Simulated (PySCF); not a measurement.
C2H7AlF2O2, singlet, geometry from GFN2-xTB (such geometries of metal compounds can be far from the true shape), atoms displaced at random by about 0.08 Å a coordinate; HF/STO-3G, gradient (PySCF).

The PySCF input:
```python
from pyscf import gto, scf

mol = gto.M(
    atom='''
Al    0.024264    0.867470    0.242332
F     1.754419    0.669936    0.187884
F    -0.578190    0.823671    1.913148
O    -0.613753    1.563891   -1.066353
H    -1.013140    2.388156   -1.264611
C     0.334386   -1.496241   -1.290750
O    -0.212501   -0.903720   -0.242172
C    -1.108567   -1.860404    0.488420
H    -0.363339   -1.724843   -2.132952
H     1.027583   -0.512575   -1.788708
H     1.087776   -2.391798   -1.260770
H    -0.212027   -2.824245    0.651254
H    -1.735278   -2.373898   -0.237511
H    -1.398412   -1.474194    1.413309
''',
    basis='sto-3g',
    charge=0,
    spin=0,
    verbose=3,
)

mf = scf.RHF(mol)
mf.kernel()
g = mf.nuc_grad_method()
grad = g.kernel()
```

It wrote (shortened):

```
converged SCF energy = -661.664612890687
--------------- RHF gradients ---------------
         x                y                z
0 Al    -0.0703640755     0.0149384999    -0.1029516833
1 F     0.0732883844    -0.0161868826    -0.0028699896
2 F    -0.0234394435    -0.0034074474     0.0892751781
3 O    -0.0063126753     0.0384679334     0.0209765926
4 H     0.0178396316    -0.0428391362    -0.0049951292
5 C    -0.1527132156    -0.0387295376     0.2044866402
6 O     0.1019210914     0.0083362243    -0.1257899065
7 C    -0.1789989634     0.1081702139     0.0596360753
8 H     0.0010122545     0.0011686413    -0.0224157283
9 H     0.0521731609     0.0923139252    -0.0378188772
10 H     0.0411258705    -0.0406832120    -0.0279087631
11 H     0.0872817302    -0.0823871912    -0.0067772904
12 H     0.0283675141    -0.0183881640    -0.0066588389
13 H     0.0288187355    -0.0207738668    -0.0361882796
----------------------------------------------
```
